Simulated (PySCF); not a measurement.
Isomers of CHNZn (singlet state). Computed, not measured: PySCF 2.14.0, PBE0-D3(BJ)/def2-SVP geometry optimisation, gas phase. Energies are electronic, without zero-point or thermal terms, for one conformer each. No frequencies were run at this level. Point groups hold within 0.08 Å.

Problem. Rank from lowest to highest electronic energy at this level (kJ/mol).
A. zinc hydride isocyanide, `[C-]#[N+][ZnH]`
B. zinc hydride cyanide (`N#[C][ZnH]`)

Solution. B (0.0), A (24.0).

```
        SMILES       E (Eh)  E rel (kJ/mol)  dipole (D)  point group  A, B, C (MHz)
    N#[C][ZnH]  -1872.13800             0.0        3.49          C∞v  –, 3785, 3785
[C-]#[N+][ZnH]  -1872.12887            24.0        3.88          C∞v  –, 4263, 4263
```

Problem. How do the relative energies change in single points at PBE0/pcSseg-1 (no added dispersion term) on the same geometries?

Solution. 
```
        SMILES  PBE0-D3(BJ)/def2-SVP (kJ/mol)  PBE0/pcSseg-1 (kJ/mol)  shift
    N#[C][ZnH]                            0.0                     0.0    0.0
[C-]#[N+][ZnH]                           24.0                    27.5   +3.5
```

Each column counts from its own lowest isomer. The order is unchanged; the largest shift is 3.5 kJ/mol.

Wall time of the runs with 4 atoms in the input: PBE0/pcSseg-1 NMR shielding (2 runs), 4.5 to 5.5 s each; PBE0-D3(BJ)/def2-SVP geometry optimisation (2 runs), 6.8 to 11 s each. They ran on one thread of Arm Neoverse V1 or Intel Xeon Platinum 8488C. This isn't a like-for-like benchmark. The hosts were shared, so the times are rough.
